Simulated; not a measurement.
The gradient vanishes at this geometry of Bi(CH3)2.

```xyz
9

Bi     0.0000     0.0000     0.0000
C      0.0000     0.0000     2.5279
H     -1.0533     0.0000     2.7910
H      0.5266    -0.9122     2.7910
H      0.5266     0.9122     2.7910
C      0.0000     0.0000    -2.5279
H      1.0533     0.0000    -2.7910
H     -0.5266    -0.9122    -2.7910
H     -0.5266     0.9122    -2.7910
```
Charge 0, spin multiplicity 2.

**Question.** A frequency calculation with PBE0-D3(BJ)/def2-TZVP with def2 ECPs, unrestricted follows. What does it show?

**Answer.** Saddle of order 3, 217i, 207i, 207i cm⁻¹ (smaller imaginary values count as noise). Modes (cm⁻¹): 217i, 207i, 207i, 9i, 301, 414 (the lowest ones). The lowest imaginary mode moves mainly C2, C6, H5, H4, H8. Stepping along it and relaxing lowers the energy by 53.3 kcal/mol: the bonds are kept, in a shape that is bent, 93° (that point against this one: Bi–C 2.26 against 2.53 Å; sorted bond angles differing by up to 87°, perhaps another electronic state), and the point group is then Cs (first-order saddle, 89i cm⁻¹). Further pushes lead 0.47 kcal/mol lower still, to a minimum (same bonds, bent, 92°; C2v). The finite-difference Hessian keeps the D3 coordination weights fixed. At the final point <S²> = 0.75. Spin–orbit coupling is left out, which matters for heavy atoms. At the first point: <S²> is 1.81 against 0.75 for a pure state, so the energy is that of a mixture of spin states.
